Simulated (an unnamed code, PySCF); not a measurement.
Al(H)(Cl)2(HOMe) (CH5AlCl2O), SMILES CO.[Cl][AlH][Cl] (of its parts, which are bonded in the computed structure), neutral, multiplicity 1. Atoms are numbered in the order given.

```xyz
10

Al     0.5510    -0.5801    -0.1137
H      1.5154    -1.4218    -1.0211
Cl     1.3618     0.4545     1.5902
Cl    -1.4518    -1.2909     0.1341
C     -0.9238     1.3751    -1.9184
O      0.2018     1.1042    -1.0581
H     -1.8614     1.3430    -1.3465
H     -0.9360     0.5871    -2.6806
H     -0.7799     2.3516    -2.4002
H      0.3567     1.8155    -0.4114
```
Charge 0, spin multiplicity 1.

Coordinates come from a B3LYP-D3(BJ)/def2-SVP optimisation. The structure was generated by enumeration; whether it is a known compound was not checked.

Vertical ionisation energy (IE) and electron affinity (EA) in eV. Rows of orbital energies are one-electron estimates. Where ΔSCF, EOM or ADC give a negative EA the extra electron is unbound and the value depends on the basis.

```json
[
 {"level": "−ε(HOMO), −ε(LUMO), PBE0/def2-TZVP (PySCF)", "IE": "8.42", "EA": "0.16"},
 {"level": "−ε(HOMO), −ε(LUMO), PBE/def2-TZVP (PySCF)", "IE": "7.07", "EA": "1.08"},
 {"level": "ΔSCF, PBE0/def2-SVPD (unnamed code), final states of multiplicity 2 and 2", "IE": "10.59", "EA": "-0.74"},
 {"level": "ΔSCF, PBE/def2-SVPD (unnamed code), final states of multiplicity 2 and 2", "IE": "10.11", "EA": "-0.58"}
]
```

Question: What vertical singlet–triplet gap does ΔSCF give with PBE0/def2-SVPD (unnamed code) and with PBE/def2-SVPD (unnamed code)? (The exact figures need the calculation; the answer reports its results.)

Answer: 6.94 and 6.41 eV (triplet above singlet where positive).
